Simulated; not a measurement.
Reactions of AlFGeH6Si, SMILES `F[SiH2][AlH][GeH3]`.

Isolated molecules relaxed with PBE0-D4/def2-TZVP; ΔE leaves out vibrations. CBS: MP2 limit from def2 TZ/QZ plus the TZ coupled-cluster correction, frozen cores. This one scheme is used for every species. Functionals use def2-TZVPP. B3LYP here is the variant with VWN-RPA as its local correlation; programs differ in this. For Ge outer-core shells are correlated without core-valence functions, which leaves a few kJ/mol of doubt a bond. Scalar relativity is left out up to krypton. Each species was taken in one conformer, which may not be the lowest.

```json
{"reaction": "`F[SiH2][AlH][GeH3]` + `[CH3][Al]([CH3])[F]` → `[CH3][AlH][GeH3]` + `[CH3][Al]([F])[SiH2]F`", "B3LYP-D4 (eV)": "0.04", "r2SCAN-D4 (eV)": "0.06", "HF/CBS(def2) (eV)": "0.04", "ωB97M-V (eV)": "0.05"}
{"reaction": "`F[SiH2][AlH][GeH3]` + `C[SiH2]SSC` → `C[S][AlH][GeH3]` + `C[SiH2]S[SiH2]F`", "B3LYP-D4 (eV)": "-2.22", "r2SCAN-D4 (eV)": "-2.31", "HF/CBS(def2) (eV)": "-2.37", "ωB97M-V (eV)": "-2.35"}
{"reaction": "`F[SiH2][AlH][GeH3]` + `CN[SiH2]F` → `C[N]([GeH3])[SiH2]F` + `F[SiH2][AlH2]`", "B3LYP-D4 (eV)": "0.30", "r2SCAN-D4 (eV)": "0.36", "HF/CBS(def2) (eV)": "0.20", "ωB97M-V (eV)": "0.26"}
{"reaction": "`F[SiH2][AlH][GeH3]` + `NB(O)F` → `NB(F)[O][GeH3]` + `F[SiH2][AlH2]`", "B3LYP-D4 (eV)": "-0.04", "r2SCAN-D4 (eV)": "0.03", "HF/CBS(def2) (eV)": "-0.29", "ωB97M-V (eV)": "-0.06"}
{"reaction": "`F[SiH2][AlH][GeH3]` + `F[SiH2]F` → `F[SiH2][SiH](F)F` + `[AlH2][GeH3]`", "B3LYP-D4 (eV)": "0.18", "r2SCAN-D4 (eV)": "0.20", "HF/CBS(def2) (eV)": "0.20", "ωB97M-V (eV)": "0.18"}
{"reaction": "`F[SiH2][AlH][GeH3]` + `CSSS` → `F[SiH2]SS` + `C[S][AlH][GeH3]`", "B3LYP-D4 (eV)": "-1.86", "r2SCAN-D4 (eV)": "-1.92", "HF/CBS(def2) (eV)": "-2.04", "ωB97M-V (eV)": "-2.05"}
{"reaction": "`F[SiH2][AlH][GeH3]` + `CN[SiH3]` → `CN([SiH3])[SiH2]F` + `[AlH2][GeH3]`", "B3LYP-D4 (eV)": "-0.86", "r2SCAN-D4 (eV)": "-0.83", "HF/CBS(def2) (eV)": "-0.94", "ωB97M-V (eV)": "-0.95"}
{"reaction": "`F[SiH2][AlH][GeH3]` + `CO[SiH](F)SC` → `CO[SiH](F)S[SiH2]F` + `[CH3][AlH][GeH3]`", "B3LYP-D4 (eV)": "-1.32", "r2SCAN-D4 (eV)": "-1.40", "HF/CBS(def2) (eV)": "-1.31", "ωB97M-V (eV)": "-1.44"}
{"reaction": "`F[SiH2][AlH][GeH3]` + `FCC(F)Cl` → `F[CH2][AlH][GeH3]` + `F[SiH2]C(F)Cl`", "B3LYP-D4 (eV)": "0.14", "r2SCAN-D4 (eV)": "0.21", "HF/CBS(def2) (eV)": "0.26", "ωB97M-V (eV)": "0.11"}
{"reaction": "`F[SiH2][AlH][GeH3]` + `COC` → `CO[SiH2]F` + `[CH3][AlH][GeH3]`", "B3LYP-D4 (eV)": "-2.05", "r2SCAN-D4 (eV)": "-2.07", "HF/CBS(def2) (eV)": "-2.16", "ωB97M-V (eV)": "-2.16"}
```

(1) Give the CCSD(T)/CBS values in the same order. (An estimate is asked.)

Largest T1 diagnostic: 0.014, for `CSSS`.

Results:

(1) The calculation gave: 0.05, -2.32, 0.26, -0.01, 0.23, -2.01, -0.90, -1.37, 0.19, -2.13 eV.

Wall times of runs on species here (5 to 13 atoms): PBE0-D4/def2-TZVPP single point (26 runs), 0.6 to 11 s each on 2 to 4 threads, plus one NVIDIA H100 GPU for 4 of the runs; B3LYP-D4/def2-TZVPP single point (26 runs), 0.75 to 8 s each on 2 to 4 threads, plus one NVIDIA H100 GPU for 4 of the runs; PBE0-D4/def2-TZVP relaxation (26 runs), 2.6 s to 1.7 min each on 2 to 4 threads, plus one NVIDIA H100 GPU for 4 of the runs; PBE0-D4/def2-TZVP vibrational analysis (18 runs), 4.1 s to 3.2 min each on 2 to 4 threads, plus one NVIDIA H100 GPU for 2 of the runs. They ran on various AMD EPYC, Arm Neoverse and Intel Xeon processors (where recorded). Some hosts and some GPUs were shared, and the program was a development build.
